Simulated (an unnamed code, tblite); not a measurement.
Cost and result up the ladder for ZrMeCl3 (CH3Cl3Zr) (8 atoms). The state is a singlet with charge 0. Geometry: PBE-D4/def2-SVP.

```xyz
8

Zr   -0.866    0.335   -0.403
C     1.002   -0.388    0.466
H     0.855   -0.669    1.533
H     1.787    0.399    0.417
H     1.369   -1.284   -0.084
Cl   -0.319    0.922   -2.606
Cl   -1.484    2.163    0.930
Cl   -2.344   -1.478   -0.253
```

The unnamed code on 4 threads of Arm Neoverse V1 on a shared host; xTB runs through tblite. Times are rough, summed over both states, and most runs start from the orbitals of an earlier one. PBE0-D4/def2-TZVP serves as the yardstick here, not as an exact answer. The other state is a doublet.

In the def2 sets Zr takes a core potential; there is no spin–orbit coupling. The xTB rows come from tblite. HOMO above LUMO, or a gap near zero within one spin, warns that the state may not be the lowest or that an electron is smeared out.

Raw xTB energies of ions are shifted by several eV.

```json
{"level": "GFN2-xTB", "functions": "43"}
{"level": "GFN1-xTB", "functions": "46"}
{"level": "PBE-D4/def2-TZVP", "functions": "200", "wall time": "13 s"}
{"level": "PBE0-D4/def2-TZVP", "functions": "200", "wall time": "14 s"}
{"level": "r2SCAN-D4/def2-TZVP", "functions": "200", "wall time": "24 s"}
```

Q: Estimate what each level gives for the vertical IE (eV).

A: 
```tsv
level	vertical IE (eV)	difference from PBE0-D4/def2-TZVP (eV)	remarks
GFN2-xTB	13.96	3.44	–
GFN1-xTB	15.07	4.55	–
PBE-D4/def2-TZVP	10.21	-0.31	gap within one spin near zero (+1 doublet)
PBE0-D4/def2-TZVP	10.52	0.00	–
r2SCAN-D4/def2-TZVP	10.33	-0.18	–
```
